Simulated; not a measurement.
Reactions of CH4ClFSSi (`FCS[SiH2]Cl`).

Isolated molecules relaxed with PBE0-D4/def2-TZVP; ΔE leaves out vibrations. CCSD(T)/CBS adds triple-zeta CCSD(T) − MP2 to the extrapolated MP2 energy (def2 sets, frozen cores). This one scheme is used for every species. For Ge outer-core shells are correlated without core-valence functions, which leaves a few kJ/mol of doubt a bond. Scalar relativity is left out up to krypton. Each species was taken in one conformer, which may not be the lowest.

| reaction | CCSD/CBS(def2) (kJ/mol) | CCSD(T)/CBS(def2) (kJ/mol) |
| --- | --- | --- |
| `FCS[SiH2]Cl` + `C[SiH](S)Cl` → `C[SiH](Cl)S[SiH2]Cl` + `FCS` | -10 | -11 |
| `FCS[SiH2]Cl` + `NCF` → `FCN[SiH2]Cl` + `FCS` | 3 | 5 |
| `FCS[SiH2]Cl` + `[CH3][AlH][SiH2]C` → `C[SiH2][SiH2]Cl` + `[CH3][AlH][S]CF` | -62 | -62 |
| `FCS[SiH2]Cl` + `C=C[SiH3]` → `C=C[SiH2][SiH2]Cl` + `FCS` | 59 | 59 |
| `FCS[SiH2]Cl` + `CO[SiH2]SC` → `CO[SiH2]S[SiH2]Cl` + `CSCF` | -16 | -17 |
| `FCS[SiH2]Cl` + `[SH][GeH3]` → `Cl[SiH2][S][GeH3]` + `FCS` | -8 | -8 |
| `FCS[SiH2]Cl` + `NB(N)O` → `NB(O)NCF` + `S[SiH2]Cl` | -16 | -15 |
| `FCS[SiH2]Cl` + `C[SiH3]` → `[SiH3][SiH2]Cl` + `CSCF` | 102 | 102 |
| `FCS[SiH2]Cl` + `OBF` → `FBOCF` + `S[SiH2]Cl` | 11 | 14 |
| `FCS[SiH2]Cl` + `N[SiH2]N` → `N[SiH2]N[SiH2]Cl` + `FCS` | -18 | -16 |

Largest T1 diagnostic: 0.013, for `OBF`.

Wall-clock times of runs on species here: PBE0-D4/def2-TZVP vibrational analysis (20 runs), 18 s to 7.8 min each. They ran on 2 to 4 threads of various AMD EPYC, Arm Neoverse and Intel Xeon processors (where recorded), plus one NVIDIA H100 GPU for one of the runs. Some shared hosts and GPUs; development build.
